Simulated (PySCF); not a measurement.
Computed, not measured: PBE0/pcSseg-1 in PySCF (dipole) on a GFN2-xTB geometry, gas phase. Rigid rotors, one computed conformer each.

Species:
1. `[CH3:1][c:2]1[n:3][cH:4][n:5][n:6][c:7]1[CH:8]([CH3:9])[CH3:10]` with N6–C7–C8–C9 -77°
2. `[CH3:1][CH2:2][c:3]1[cH:4][n:5]([CH:6]2[CH2:7][CH2:8]2)[n:9][n:10]1` with C1–C2–C3–C4 90°, C4–N5–C6–C7 -143°
3. `[CH2:1]=[CH:2][CH2:3][n:4]1[cH:5][n:6][n:7][c:8]1[CH2:9][CH3:10]` with C1–C2–C3–N4 -129°, C2–C3–N4–C5 -94°, N7–C8–C9–C10 -95°
4. `[CH2:1]=[CH:2][C@:3]([CH3:4])([CH2:5][F:6])[O:7][CH:8]=[O:9]` with C1–C2–C3–C4 52°, C2–C3–C5–F6 60°, C2–C3–O7–C8 177°, C3–O7–C8–O9 -2°

Rotational constants (MHz) and dipole components (D):

```tsv
set	A	B	C	μa	μb	μc
P	1737	1165	798.7	5.73	1.23	1.97
Q	4527	690.4	665.8	1.36	3.94	0.60
R	2591	1233	1038	0.42	1.76	0.58
S	2069	1168	879.1	1.42	3.05	0.24
```

Question: Match each set to its species.

Answer: P = 3, Q = 2, R = 4, S = 1.

- 1 (set S): mass 137.1 u, 10 heavy atoms, longest extent 6.9 Å, C1, asymmetric top, Ia, Ib, Ic = 244.3, 432.6, 574.9 u·Å².
- 2 (set Q): mass 137.1 u, 10 heavy atoms, longest extent 8.8 Å, C1, near-prolate asymmetric top, Ia, Ib, Ic = 111.6, 732.0, 759.0 u·Å².
- 3 (set P): mass 137.1 u, 10 heavy atoms, longest extent 6.7 Å, C1, asymmetric top, Ia, Ib, Ic = 291.0, 433.7, 632.7 u·Å².
- 4 (set R): mass 132.1 u, 9 heavy atoms, longest extent 6.3 Å, C1, asymmetric top, Ia, Ib, Ic = 195.1, 409.8, 486.9 u·Å².

Each constant is 505379 MHz·u·Å² over a principal moment. Point groups hold within 0.08 Å; constants that symmetry makes equal can differ a little in the computed geometry, and forbidden dipole components can keep a residue. No structure here is proved a minimum.

Run times: 4 timed runs behind this (PBE0/pcSseg-1 NMR shielding; inputs of 18 to 21 atoms) took 34 to 85 s of wall time each, on one thread of various Arm Neoverse and Intel Xeon processors. The hosts were shared with other jobs, which can slow a run.
